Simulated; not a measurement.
The numbers below are computed, except where a source is named.
Es I, 99 electrons, occupied as [Rn] 5f11 7s2.

Code: a radial shooting solver on a logarithmic mesh with Libxc functionals. Model: scalar-relativistic Kohn-Sham, PBE, spin-unpolarised, spherical densities, point nucleus; hard spherical wall at 5 bohr.

Energy parts (eV):
part                       energy
total                  -920582.29
kinetic                1124753.74
electron-nucleus      -2369863.74
Hartree                 339240.85
exchange-correlation    -14713.14

Orbitals (lengths in bohr, moments of r in powers of bohr; r(max) is where P^2 peaks):
orbital  occ.  eigenvalue (eV)    r(max)
1s          2        -139372.3  0.007034
2s          2        -26815.63   0.04287
2p          6        -21597.15   0.03757
3s          2        -6921.793    0.1221
3p          6        -5499.422    0.1269
3d         10        -4414.449    0.1042
4s          2        -1833.281    0.2709
4p          6        -1370.801    0.2936
4d         10        -957.5304    0.2961
4f         14        -536.9106    0.2536
5s          2        -416.0183    0.5524
5p          6        -268.4775    0.6188
5d         10        -127.8425    0.6906
5f         11          -0.9703    0.8472
6s          2         -54.5873     1.161
6p          6         -21.1241     1.423
6d          0           3.8936     2.252
6f          0          19.3698     3.400
7s          2           1.1192     2.914
7p          0           9.3655     3.358

The highest occupied level is 7s at 1.119 eV. The pressure on the wall is 25.3 GPa. Summed over all electrons, <r^2> = 72.87 bohr^2, which gives a Langevin (diamagnetic) susceptibility term of -57.7 x 10^-6 cm^3/mol.

Cost: the run behind this took 0.18 s (wall time) on one thread (processor not recorded).
